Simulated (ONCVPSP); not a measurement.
## Cutoff test, ruthenium, ONCV

```json
{
 "Element": "ruthenium (Ru)",
 "Generator": "ONCVPSP 4.0.1",
 "Type": "optimised norm-conserving Vanderbilt (ONCV)",
 "Functional": "PBE",
 "Relativity": "fully relativistic",
 "Frozen core": "[Ar] 3d10",
 "Valence charge": "16",
 "Reference configuration": "4s2 4p6 4d7 5s0.5 5p0.5",
 "Partial waves": "4s+5s: rc 1.95 bohr, ncon 5, nbas 8, qcut 5.6 1/bohr, 2 projectors; 4p+5p: rc 2.30 bohr, ncon 3, nbas 6, qcut 6.5 1/bohr, 2 projectors; 4d: rc 1.55 bohr, ncon 4, nbas 8, qcut 6 1/bohr, 3 projectors, debl 3.5 Ha",
 "Local potential": "polynomial inside 1.00 bohr (lpopt 3, dvloc0 0 Ha)",
 "Core correction": "polynomial model core, fcfact 0.2"
}
```

Open shells are filled in proportion to 2j + 1.

Problem. For each optimised wave give the share of its norm inside rc, the residual kinetic energy above qcut (Ha) and the cutoffs (Ha) for errors of 10, 1, 0.1 and 0.01 mHa per electron.

Solution.

```csv
wave,norm inside rc,residual KE,10 mHa,1 mHa,0.1 mHa,0.01 mHa
4s,0.985,2.3e-04,5.5,12.8,27.2,44.7
5s,0.101,2.0e-04,4.4,12.0,19.4,50.0
4p j=3/2,0.987,1.6e-07,10.8,13.7,16.1,18.1
5p j=3/2,0.047,1.4e-08,6.6,10.3,13.5,16.0
4p j=1/2,0.989,2.3e-07,11.1,14.0,16.4,18.3
5p j=1/2,0.056,2.7e-08,7.1,10.8,14.0,16.5
4d j=5/2,0.518,4.4e-03,16.3,34.6,92.0,105.7
d projector 2 j=5/2,0.102,1.6e-02,19.1,34.0,73.9,115.5
d projector 3 j=5/2,0.110,5.6e-02,22.9,39.1,105.7,158.5
4d j=3/2,0.530,4.9e-03,16.4,36.6,92.7,107.3
d projector 2 j=3/2,0.103,1.7e-02,19.2,34.8,77.2,116.2
d projector 3 j=3/2,0.112,5.9e-02,23.1,40.2,110.7,159.5
```

The occupied waves need 37 Ha and 93 Ha for 1 and 0.1 mHa. 1 of 4 tests not solved or not reliable.

Timing: the ONCVPSP run behind this took 10 s (wall time) on one thread (processor not recorded).
